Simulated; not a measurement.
# Ligand exchange: C2H4O + SnH(CH3)2(OH) → CH2O2 + SnH(CH3)3

Species: C2H4O (acetaldehyde) `CC=O`, singlet; SnH(CH3)2(OH), singlet; CH2O2 (formic acid) `O=CO`, singlet; SnH(CH3)3, singlet. The partners trade CH3 for OH: C–CH3 and Sn–OH bonds give way to C–OH and Sn–CH3.

Shapes, held fixed at every level: PBE0-D4/def2-TZVP. Flexible molecules stand in one conformer, not always the lowest. Programs: an electronic-structure code. The zero-point and thermal change to 298 K, harmonic and unscaled (PBE0-D4/def2-TZVP), is +2.7 kJ/mol.

```tsv
level	kind	ΔH(298 K) (kJ/mol)	less CCSD(T)/def2-TZVPP
SPW92/def2-TZVPP	LDA	-19.4	-15.9
PBE-D4/def2-TZVPP	GGA	-9.1	-5.6
r2SCAN-D4/def2-TZVPP	meta-GGA	-5.3	-1.8
BHLYP-D4/def2-TZVPP	global hybrid	+1.1	+4.6
wB97M-V/def2-TZVPP	range-separated hybrid	-3.3	+0.2
wB97X-V/def2-TZVPP	range-separated hybrid	-1.5	+2.0
CCSD/def2-SVP	coupled cluster or CI	-12.8	-9.3
CCSD(T)/def2-TZVPP	coupled cluster or CI	-3.5	0.0
```

The highest level, CCSD(T)/def2-TZVPP, gives ΔH(298 K) = -3.5 kJ/mol; the levels span -19.4 to +1.1. That is about zero within the method's error. They disagree on the sign: 1 of 8 are positive. The column of differences is taken from that level and isn't an error. No measured value is set beside it here. For atoms past krypton def2 sets carry core potentials with scalar relativity. Outer-core shells of Sn are correlated, in sets that cover them unevenly.

Time and hardware: 36 timed runs behind this (inputs of 5 to 14 atoms) needed 0.4 s to 4.9 min of wall time each (median 3.4 s), on 2 to 4 threads of AMD EPYC or Arm Neoverse V1 (where recorded). Of these: PBE-D4/def2-TZVPP single point (4 runs), 0.8 to 2.9 s each; PBE0-D4/def2-TZVP vibrational analysis (4 runs), 21 s to 3.5 min each. This isn't a like-for-like benchmark. Some hosts were shared with other jobs. The program was a development build.
